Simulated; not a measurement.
`CC(C)[O][InH2]` + H₂ → `CC[O][InH2]` + CH₄ at 298.15 K and 1 bar (hydrogenolysis of a C–C bond).

Isolated molecules relaxed with PBE0-D4/def2-TZVP; ΔE leaves out vibrations. CCSD(T)/CBS is the MP2 limit (def2-TZVPP, def2-QZVPP) plus CCSD(T) − MP2 in def2-TZVPP, frozen cores. This one scheme is used for every species. def2 core potentials past Kr. For In outer-core shells are correlated without core-valence functions, which leaves a few kJ/mol of doubt a bond. Each species was taken in one conformer, which may not be the lowest.

```json
{"species": "`CC(C)[O][InH2]`", "CCSD(T)/CBS energy (Eh)": "-384.55348", "H − E (kJ/mol)": "310.9", "S (J/(mol·K))": "383.2"}
{"species": "H₂", "CCSD(T)/CBS energy (Eh)": "-1.17544", "H − E (kJ/mol)": "35.1", "S (J/(mol·K))": "130.4"}
{"species": "`CC[O][InH2]`", "CCSD(T)/CBS energy (Eh)": "-345.28422", "H − E (kJ/mol)": "234.3", "S (J/(mol·K))": "351.8"}
{"species": "CH₄", "CCSD(T)/CBS energy (Eh)": "-40.46206", "H − E (kJ/mol)": "127.4", "S (J/(mol·K))": "186.2"}
```

H − E and S are ideal-gas, rigid-rotor, harmonic terms from PBE0-D4/def2-TZVP, for one conformer and one mirror image of each species. For small species the MP2-based limit differs from directly extrapolated CCSD(T) by up to some mEh (0.8 for H₂); such offsets cancel only in part. 1 Eh = 2625.50 kJ/mol, R = 8.31446 J/(mol·K).

**Question.** By hand: ΔE, ΔH, ΔS and ΔG.

**Answer.** ΔE = (-345.28422) + (-40.46206) − (-384.55348) − (-1.17544) = -0.01736 Eh = -45.6 kJ/mol. Δ(H − E) = 234.3 + 127.4 − 310.9 − 35.1 = 15.7, so ΔH = -29.9 kJ/mol. ΔS = 351.8 + 186.2 − 383.2 − 130.4 = 24.4 J/(mol·K). ΔG = -29.9 − 298.15 × (24.4)/1000 = -37.2 kJ/mol.

**Question.** By hand: the equilibrium constant, and the temperature at which ΔG would vanish if ΔH and ΔS stayed fixed.

**Answer.** log₁₀ K = −ΔG/(RT ln 10) = 6.5. ΔH and −TΔS have one sign here, so there is no such temperature.

ΔH outweighs TΔS. A doubt of 5 kJ/mol in ΔE shifts log₁₀ K by 0.9 here. Other conformers and mirror images would add mixing entropy, several J/(mol·K) or more a flexible species. Modes under 60 cm⁻¹, often nearly free rotors, make the harmonic entropy too high. These are equilibria of isolated gas molecules and say nothing of rates. Largest T1 diagnostic: 0.016 (customary marks: 0.02 for closed shells, 0.045 for open ones).

Wall-clock times of runs on species here (2 to 14 atoms): PBE0-D4/def2-TZVPP single point (4 runs), 0.05 to 4.4 s each on 2 threads, plus one NVIDIA H100 GPU for one of the runs; CCSD(T)/def2-TZVPP single point (4 runs), 0.1 to 32 s each on 2 threads, plus one NVIDIA H100 GPU for 2 of the runs; MP2/def2-QZVPP single point (2 runs), 6 to 11 s each on one NVIDIA H100 GPU, with 2 threads; PBE0-D4/def2-TZVP vibrational analysis (4 runs), 0.15 s to 5.3 min each on 2 threads, plus one NVIDIA H100 GPU for one of the runs. The processor was AMD EPYC 7R13 (where recorded). Some hosts and some GPUs were shared, and the program was a development build.
